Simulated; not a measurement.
Calculated with an electronic-structure code (gas phase, PBE0-D4/def2-TZVP geometries, no zero-point term in ΔE). CCSD(T)/CBS adds triple-zeta CCSD(T) − MP2 to the extrapolated MP2 energy (def2 sets, frozen cores). This one scheme is used for every species. DFT in def2-TZVPP. B3LYP here is the variant with VWN-RPA as its local correlation; programs differ in this. Elements past krypton have def2 core potentials. For Mo outer-core shells are correlated without core-valence functions, which leaves a few kJ/mol of doubt a bond. Each species was taken in one conformer, which may not be the lowest.

`C[O][Mo](=[NH])(=[NH])[N](C)C` + NH₃ → `C[O][Mo](=[NH])(=[NH])[NH2]` + `CNC`  (ligand exchange at a Mo–N bond)

```tsv
level	ΔE (kJ/mol)	difference from CCSD(T)/CBS
PBE0-D4	13.6	-6.1
B3LYP-D4	15.8	-3.9
ωB97X-V	9.0	-10.7
ωB97M-V	10.0	-9.7
PBE0	5.7	-14.0
B3LYP	2.9	-16.8
SCS-MP2/def2-TZVPP	22.1	2.4
CCSD(T)/def2-TZVPP	20.1	0.4
SCS-MP2/def2-QZVPP	21.9	2.2
MP2/CBS(def2)	29.1	9.4
CCSD(T)/CBS	19.7	0
```

Largest T1 diagnostic among the species: 0.021, so the coupled-cluster value is less sure than usual.

In def2-TZVPP, CCSD(T) changes the Hartree–Fock value by +29.7 kJ/mol (the triples alone add +6.9 kJ/mol) and MP2 changes it by +39.1 kJ/mol. The D4 term adds +12.9 kJ/mol with B3LYP and +7.9 kJ/mol with PBE0; it sums over pairs of atoms, weighted by their polarisabilities, and B3LYP, whose exchange is more repulsive, gets the larger term.

CCSD(T)/CBS has its own doubt, a few kJ/mol and more with outer-core shells, so smaller differences from it don't rank the levels.

Wall times of runs on species here (4 to 19 atoms): PBE0-D4/def2-TZVPP single point (4 runs), 0.46 to 3.9 s each on 2 to 4 threads, plus one NVIDIA H100 GPU for 2 of the runs; PBE0-D4/def2-TZVP vibrational analysis (2 runs), 7.5 to 67 s each on 2 threads. The processor was AMD EPYC 7R13 (where recorded). Some hosts and some GPUs were shared, so the times are rough. The program was a development build.
